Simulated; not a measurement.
Computed with an electronic-structure code on PBE0-D4/def2-TZVP structures; ΔE is electronic, products minus reactants. CCSD(T)/CBS adds triple-zeta CCSD(T) − MP2 to the extrapolated MP2 energy (def2 sets, frozen cores). Functionals use def2-TZVPP. B3LYP here is the variant with VWN-RPA as its local correlation; programs differ in this. One conformer a species, not always the lowest.

`F[SiH2]N[SiH2]Cl` + `CCC(O)S` → `OC(S)[SiH2]F` + `CCN[SiH2]Cl`  (formal exchange of groups at the Si–N bond)

Is it downhill or uphill in electronic energy at CCSD(T)/CBS, and by how much? (Best estimate.)

The calculation gave: Uphill: ΔE = +127.0 kJ/mol.

What do these levels give: PBE0-D4, B3LYP-D4, B2PLYP, PBE, PBE0, HF/def2-TZVPP, MP2/def2-TZVPP, CCSD(T)/def2-TZVPP, HF/def2-QZVPP, MP2/def2-QZVPP, HF/CBS(def2), CCSD/CBS(def2)? (Best estimate.)

The program gave: PBE0-D4 115.9, B3LYP-D4 116.4, B2PLYP 123.8, PBE 110.2, PBE0 117.0, HF/def2-TZVPP 131.9, MP2/def2-TZVPP 131.3, CCSD(T)/def2-TZVPP 126.8, HF/def2-QZVPP 132.9, MP2/def2-QZVPP 131.7, HF/CBS(def2) 133.0, CCSD/CBS(def2) 128.1 kJ/mol.

Largest T1 diagnostic among the species: 0.012.

From PBE to PBE0 (25 % exact exchange), in def2-TZVPP and without D4, ΔE moves by +6.8 kJ/mol.

Wall times of runs on species here (10 to 13 atoms): PBE0-D4/def2-TZVPP single point (4 runs), 2.8 to 3.2 s each; CCSD(T)/def2-TZVPP single point (4 runs), 2.1 to 3.5 min each. They ran on 4 threads of various Arm Neoverse and Intel Xeon processors (where recorded). Some hosts were shared with other jobs. The program was a development build.
